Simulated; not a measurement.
**Nudged elastic band run: C4H12FGa**

Input file:

```yaml
crystal:
  periodic: [false, false, false]
  atoms:
    - { symbol: Ga, position_ang: [-0.194677, -0.021232, 0.050031] }
    - { symbol: C, position_ang: [-0.364005, 0.33988, 2.063348] }
    - { symbol: H, position_ang: [-1.259554, 1.001934, 2.112989] }
    - { symbol: H, position_ang: [-0.706186, -0.525438, 2.69293] }
    - { symbol: C, position_ang: [0.851404, 1.016206, 2.714558] }
    - { symbol: H, position_ang: [0.667281, 1.31807, 3.76826] }
    - { symbol: H, position_ang: [1.742201, 0.352222, 2.717054] }
    - { symbol: H, position_ang: [1.148656, 1.931066, 2.160034] }
    - { symbol: C, position_ang: [1.471851, 0.608209, -0.821896] }
    - { symbol: H, position_ang: [1.6529, 0.088524, -1.783816] }
    - { symbol: H, position_ang: [1.393555, 1.694975, -1.040448] }
    - { symbol: H, position_ang: [2.354585, 0.463212, -0.167363] }
    - { symbol: C, position_ang: [-1.861467, -0.496066, -0.916112] }
    - { symbol: H, position_ang: [-2.583587, -1.026573, -0.263814] }
    - { symbol: H, position_ang: [-2.356063, 0.429346, -1.282077] }
    - { symbol: H, position_ang: [-1.651593, -1.129558, -1.801572] }
    - { symbol: F, position_ang: [0.411474, -2.114004, 0.955244] }
    - { symbol: H, position_ang: [0.122124, -1.515173, 1.655652] }
basis:
  gaussian: { orbitals: def2-SVP }
hamiltonian:
  xc: pbe
neb:
  order_check: false
  images: 9
  f_tol: 0.05
  max_iterations: 60
  initial_path: linear
  final_atoms:
    - { symbol: Ga, position_ang: [0.0902042, -0.40685819, -0.59489476] }
    - { symbol: C, position_ang: [0.14013348, -0.23424285, 3.26214823] }
    - { symbol: H, position_ang: [-0.70076492, -0.34974389, 3.97607485] }
    - { symbol: H, position_ang: [1.0683395, -0.1232127, 3.85914027] }
    - { symbol: C, position_ang: [-0.07561681, 0.96370543, 2.33882016] }
    - { symbol: H, position_ang: [-0.15648341, 1.92273663, 2.89164948] }
    - { symbol: H, position_ang: [0.77141366, 1.09016575, 1.62759487] }
    - { symbol: H, position_ang: [-1.01165785, 0.86292019, 1.74748392] }
    - { symbol: C, position_ang: [1.8523044, 0.31151347, -1.09979861] }
    - { symbol: H, position_ang: [2.21008315, -0.23838611, -1.99507648] }
    - { symbol: H, position_ang: [1.81559061, 1.39022306, -1.34686202] }
    - { symbol: H, position_ang: [2.58090224, 0.1410077, -0.28371337] }
    - { symbol: C, position_ang: [-1.77538649, -0.00505808, -1.07875811] }
    - { symbol: H, position_ang: [-2.46190002, -0.39830093, -0.30441473] }
    - { symbol: H, position_ang: [-1.94838988, 1.0804058, -1.2138702] }
    - { symbol: H, position_ang: [-2.01089922, -0.51412673, -2.03643979] }
    - { symbol: F, position_ang: [0.22994678, -1.90734411, 0.39039179] }
    - { symbol: H, position_ang: [0.22107958, -1.16980446, 2.67352649] }
```

Command:

```bash
$ dft run input.yaml --threads 4 --pin off --max-ram 5120MiB --backend cpu --events-out ev --progress --plain --runs-dir out
```

Output, in part (warnings, iteration lines, the closing report on the highest movable image, with atoms numbered from 0):

```
NEB end point (image 0): max|allowed force component| = 2.838e-2 eV/Å (the criterion of neb.relax_end_points is 1.000e-2)
NEB end point (image 10): max|allowed force component| = 8.348e-3 eV/Å (the criterion of neb.relax_end_points is 1.000e-2)
NEB iter   1: max|band force component| = 2.867e1 eV/Å  barrier→ = 17.8358 eV  barrier← = 19.1676 eV  Δτ_max = 0.2000 Å  (330 SCF iters)
NEB iter   2: max|band force component| = 1.071e1 eV/Å  barrier→ = 4.2112 eV  barrier← = 5.5430 eV  Δτ_max = 0.2000 Å  (310 SCF iters)
NEB iter   3: max|band force component| = 4.854e0 eV/Å  barrier→ = 0.7851 eV  barrier← = 2.1169 eV  Δτ_max = 0.2000 Å  (286 SCF iters)
NEB iter   4: max|band force component| = 2.399e0 eV/Å  barrier→ = 0.1448 eV  barrier← = 1.4766 eV  Δτ_max = 0.1992 Å  (283 SCF iters)
NEB iter   5: max|band force component| = 1.538e0 eV/Å  barrier→ = 0.1148 eV  barrier← = 1.4466 eV  Δτ_max = 0.2000 Å  (275 SCF iters)
NEB iter   6: max|band force component| = 6.731e-1 eV/Å  barrier→ = 0.1090 eV  barrier← = 1.4408 eV  Δτ_max = 0.1995 Å  (277 SCF iters)
NEB iter   7: max|band force component| = 3.932e-1 eV/Å  barrier→ = 0.0949 eV  barrier← = 1.4267 eV  CI = image 2  Δτ_max = 0.0824 Å  (270 SCF iters)
NEB iter   8: max|band force component| = 4.325e-1 eV/Å  barrier→ = 0.1164 eV  barrier← = 1.4482 eV  CI = image 2  Δτ_max = 0.0412 Å  (272 SCF iters)
NEB iter   9: max|band force component| = 2.451e-1 eV/Å  barrier→ = 0.1204 eV  barrier← = 1.4522 eV  CI = image 2  Δτ_max = 0.0412 Å  (271 SCF iters)
NEB iter  10: max|band force component| = 1.403e-1 eV/Å  barrier→ = 0.1194 eV  barrier← = 1.4512 eV  CI = image 2  Δτ_max = 0.0825 Å  (268 SCF iters)
NEB iter  11: max|band force component| = 9.447e-2 eV/Å  barrier→ = 0.1143 eV  barrier← = 1.4461 eV  CI = image 2  Δτ_max = 0.0826 Å  (270 SCF iters)
NEB iter  12: max|band force component| = 1.041e-1 eV/Å  barrier→ = 0.1116 eV  barrier← = 1.4434 eV  CI = image 2  Δτ_max = 0.0412 Å  (269 SCF iters)
NEB iter  13: max|band force component| = 9.933e-2 eV/Å  barrier→ = 0.1099 eV  barrier← = 1.4417 eV  CI = image 2  Δτ_max = 0.0412 Å  (270 SCF iters)
NEB iter  14: max|band force component| = 6.268e-2 eV/Å  barrier→ = 0.1084 eV  barrier← = 1.4402 eV  CI = image 2  Δτ_max = 0.0412 Å  (270 SCF iters)
NEB iter  15: max|band force component| = 5.594e-2 eV/Å  barrier→ = 0.1069 eV  barrier← = 1.4387 eV  CI = image 2  Δτ_max = 0.0412 Å  (266 SCF iters)
NEB iter  16: max|band force component| = 4.263e-2 eV/Å  barrier→ = 0.1055 eV  barrier← = 1.4373 eV  CI = image 2  Δτ_max = 0.0412 Å  (262 SCF iters)
NEB iter  17: max|band force component| = 6.126e-2 eV/Å  barrier→ = 0.1044 eV  barrier← = 1.4362 eV  CI = image 2  Δτ_max = 0.0825 Å  (30 SCF iters)
NEB iter  18: max|band force component| = 6.055e-2 eV/Å  barrier→ = 0.1028 eV  barrier← = 1.4346 eV  CI = image 2  Δτ_max = 0.0825 Å  (263 SCF iters)
NEB iter  19: max|band force component| = 4.941e-2 eV/Å  barrier→ = 0.1021 eV  barrier← = 1.4339 eV  CI = image 2  Δτ_max = 0.0000 Å  (538 SCF iters)
Total energy: -59410.00804831 eV, -2183.2775262255 hartree
Atom 0 at    -0.114019    -0.157401    -0.054575 Å, force    -0.005235    -0.002115    -0.004171 eV/Å
Atom 1 at    -0.380869     0.182047     2.073736 Å, force     0.003720    -0.004566    -0.007536 eV/Å
Atom 2 at    -1.249801     0.849535     1.865295 Å, force     0.004357     0.006936     0.001835 eV/Å
Atom 3 at    -0.840807    -0.537028     2.796332 Å, force     0.003870     0.001857    -0.000668 eV/Å
Atom 4 at     0.771394     0.944918     2.739370 Å, force    -0.013838     0.001665     0.009748 eV/Å
Atom 5 at     0.474524     1.411562     3.702740 Å, force     0.004294     0.003033     0.000161 eV/Å
Atom 6 at     1.631286     0.276513     2.952108 Å, force    -0.001877    -0.003089    -0.000438 eV/Å
Atom 7 at     1.156813     1.756880     2.089467 Å, force     0.000571    -0.001725    -0.002328 eV/Å
Atom 8 at     1.601560     0.566546    -0.710310 Å, force     0.000225    -0.000455    -0.000414 eV/Å
Atom 9 at     1.894738     0.061192    -1.652617 Å, force    -0.002127     0.001123     0.000386 eV/Å
Atom 10 at     1.518565     1.652281    -0.922523 Å, force     0.000041     0.001214     0.001590 eV/Å
Atom 11 at     2.406617     0.417172     0.035072 Å, force     0.000771    -0.000402    -0.000186 eV/Å
Atom 12 at    -1.835917    -0.417627    -0.986043 Å, force    -0.000921    -0.000879     0.000855 eV/Å
Atom 13 at    -2.567236    -0.928405    -0.329368 Å, force     0.000734     0.000661     0.000183 eV/Å
Atom 14 at    -2.265618     0.558128    -1.293327 Å, force    -0.000472     0.000714    -0.000950 eV/Å
Atom 15 at    -1.699221    -1.027997    -1.901377 Å, force     0.001212     0.000202     0.000449 eV/Å
Atom 16 at     0.321458    -2.014097     0.869563 Å, force     0.003455    -0.002713     0.001902 eV/Å
Atom 17 at     0.015433    -1.178618     1.539460 Å, force     0.001220    -0.001460    -0.000418 eV/Å
Dipole moment:    -0.109528     0.316975     0.060417 e Å
```

The run converged. The band force fell under the threshold earlier too, but the program's further tests of the path sent the band on. Neighbouring images differ by up to 1.2 eV, so the band resolves the path poorly. Another band between the same ends (9 images) ends at a top of the same energy, where a vibrational analysis finds 1 clearly imaginary mode. The orbitals stay closed-shell, which can raise the energy where a bond breaks towards radicals; this wasn't checked here.

Final band (atoms are numbered from 1 in the order of the input):

```tsv
image	path coordinate (Å)	energy (kJ/mol)	Ga1–C2 (Å)	F17–H18 (Å)	Ga1–F17 (Å)
0	0.00	0.0	2.05	0.97	2.36
1	0.38	1.9	2.08	0.99	2.30
2	0.76	9.9	2.17	1.11	2.12
3	1.72	-107.1	2.74	1.92	1.83
4	2.68	-125.2	3.25	2.39	1.80
5	3.64	-125.2	3.51	2.43	1.80
6	4.61	-125.5	3.64	2.42	1.80
7	5.57	-126.6	3.70	2.40	1.80
8	6.53	-127.6	3.79	2.40	1.80
9	7.49	-128.4	3.85	2.40	1.80
10	8.46	-128.5	3.86	2.40	1.80
```

Time of the run: 5.3 min on 4 threads of Arm Neoverse V2, with other jobs on the host, peak memory 0.27 GiB.
